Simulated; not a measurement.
Born–Oppenheimer molecular dynamics of Cl2H4Sn (7 atoms, charge 0, multiplicity 1). It starts at the highest image of a converged band. Of that band: A structure lower than the last end lies on the path between it and the top, so the climb from that side starts below the end, which may itself be a saddle point or a shallow side well. Neighbouring images differ by up to 1.9 eV, so the band resolves the path poorly. A vibrational analysis at the climbing image gives one clearly imaginary mode, 1254i cm⁻¹: a first-order saddle point.

All numbers below come from an electronic-structure code, RHF/def2-SVP.

```
ensemble                      : NVE (velocity Verlet)
time step                     : 0.5 fs
steps asked                   : 200
starting velocities drawn for : 300 K
seed                          : 7266
```

First frame:

```xyz
7
Properties=species:S:1:pos:R:3
Sn 0.177 0.204 -0.111
Cl -0.747 0.708 2.494
Cl 1.926 0.234 -1.718
H -0.888 1.378 -0.659
H -0.079 -1.429 0.170
H 1.442 0.938 1.141
H 0.768 0.932 1.777
```

Problem. What does the run give?

Solution. The run went to its last step.

```yaml
steps_done: 200
time_covered: 100 fs
mean_temperature_over_the_second_half: 3052 K
spread_of_the_potential_energy_over_the_second_half: 39.8 meV per atom
mean_potential_energy_of_the_second_half_above_the_start: -254.1 meV per atom
```

The conserved energy stayed within 0.14 meV per atom of its start (net change -0.07 meV per atom), so the integration is sound. The kinetic energy rose, since the run started high on the potential surface and went downhill. It ends in pieces (Cl2H2Sn + H2), so much of that is their flight and rotation, not heat. A run of 0.1 ps of so small a system gives no equilibrium averages. The orbitals stay closed-shell, which can raise the energy where a bond breaks towards radicals; this wasn't checked here.

Problem. What happens to the structure?

Solution. Between its relaxed ends the band would form Sn1–H6, Cl2–H7 and break Sn1–Cl2, H6–H7. These pairs go: Sn1–H6 1.93 → 9.32 Å, Cl2–H7 1.69 → 9.23 Å, Sn1–Cl2 2.81 → 2.69 Å, H6–H7 0.93 → 0.76 Å. In the last frame they stand as before the step (other bonds may differ from the relaxed reactants and products). Also parted: Sn1–H7 2.11 → 9.71 Å. It ends as Cl2H2Sn + H2. Pairs count as bonded within 1.25 times the sum of covalent radii (0.12 Å more for H–H). This is one draw of velocities; another would differ in detail.

Problem. How do temperature and energy run in time?

Solution. 
| time (fs) | T (K) | potential energy less start (eV) | conserved less start (meV/atom) |
| --- | --- | --- | --- |
| 0 | 300 | 0.000 | 0.00 |
| 8 | 323 | -0.015 | -0.02 |
| 16 | 966 | -0.431 | -0.08 |
| 24 | 1746 | -0.935 | -0.12 |
| 32 | 2252 | -1.262 | 0.00 |
| 40 | 2669 | -1.531 | 0.09 |
| 48 | 2802 | -1.617 | -0.04 |
| 56 | 2499 | -1.422 | -0.11 |
| 64 | 2675 | -1.535 | -0.05 |
| 72 | 3401 | -2.004 | 0.03 |
| 80 | 3672 | -2.179 | 0.05 |
| 88 | 3327 | -1.957 | -0.01 |
| 96 | 2920 | -1.694 | -0.11 |

Time of the run: 4.9 min on 1 thread of Arm Neoverse V2 (shared host), peak memory 0.19 GiB.
